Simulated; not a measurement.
Reactions of `Cl[SiH2]S[Si](Cl)(Cl)Cl`.

Computed with an electronic-structure code on PBE0-D4/def2-TZVP structures; ΔE is electronic, products minus reactants. CBS: MP2 limit from def2 TZ/QZ plus the TZ coupled-cluster correction, frozen cores. This one scheme is used for every species. DFT in def2-TZVPP. B3LYP here is the variant with VWN-RPA as its local correlation; programs differ in this. Each species was taken in one conformer, which may not be the lowest.

```csv
reaction,B3LYP-D4 (kcal/mol),CCSD/CBS(def2) (kcal/mol)
`Cl[SiH2]S[Si](Cl)(Cl)Cl` + `OC(F)F` → `OC(F)(F)[SiH2]Cl` + `S[Si](Cl)(Cl)Cl`,23.7,23.7
`Cl[SiH2]S[Si](Cl)(Cl)Cl` + `CN[SiH2]Cl` → `CN([SiH2]Cl)[SiH2]Cl` + `S[Si](Cl)(Cl)Cl`,0.3,-0.9
`Cl[SiH2]S[Si](Cl)(Cl)Cl` + `O[SiH](O)S` → `O[SiH](O)S[SiH2]Cl` + `S[Si](Cl)(Cl)Cl`,-0.6,-1.4
`Cl[SiH2]S[Si](Cl)(Cl)Cl` + `N=C=O` → `O=C=N[Si](Cl)(Cl)Cl` + `S[SiH2]Cl`,-6.8,-8.4
`Cl[SiH2]S[Si](Cl)(Cl)Cl` + `[NH2][AlH2]` → `[AlH2][NH][SiH2]Cl` + `S[Si](Cl)(Cl)Cl`,-0.5,-2.1
`Cl[SiH2]S[Si](Cl)(Cl)Cl` + `CC(C)N` → `CC(C)N[Si](Cl)(Cl)Cl` + `S[SiH2]Cl`,-3.6,-4.3
`Cl[SiH2]S[Si](Cl)(Cl)Cl` + `C=CN[SiH2]Cl` → `C=CN([SiH2]Cl)[SiH2]Cl` + `S[Si](Cl)(Cl)Cl`,2.7,1.5
`Cl[SiH2]S[Si](Cl)(Cl)Cl` + H₂S → `S[Si](Cl)(Cl)Cl` + `S[SiH2]Cl`,1.9,0.8
`Cl[SiH2]S[Si](Cl)(Cl)Cl` + `B1CN1` → `Cl[SiH2]B1CN1` + `S[Si](Cl)(Cl)Cl`,16.8,16.0
`Cl[SiH2]S[Si](Cl)(Cl)Cl` + `O[Si](F)(F)F` → `F[Si](F)(F)O[Si](Cl)(Cl)Cl` + `S[SiH2]Cl`,-13.8,-14.6
```

Q: Give the CCSD(T)/CBS values in the same order. (An estimate is asked.)

A: Computed: 24.1, -0.4, -1.1, -6.9, -1.2, -3.4, 1.7, 1.4, 16.6, -13.0 kcal/mol.

Largest T1 diagnostic: 0.018, for `N=C=O`.

Wall times of runs on species here (3 to 16 atoms): PBE0-D4/def2-TZVPP single point (22 runs), 0.25 to 15 s each on 2 to 4 threads, plus one NVIDIA H100 GPU for 5 of the runs; PBE0-D4/def2-TZVP vibrational analysis (19 runs), 2.9 s to 2.5 min each on 2 to 4 threads, plus one NVIDIA H100 GPU for 4 of the runs. They ran on various AMD EPYC, Arm Neoverse and Intel Xeon processors (where recorded). Some hosts and some GPUs were shared with other jobs. The program was a development build.
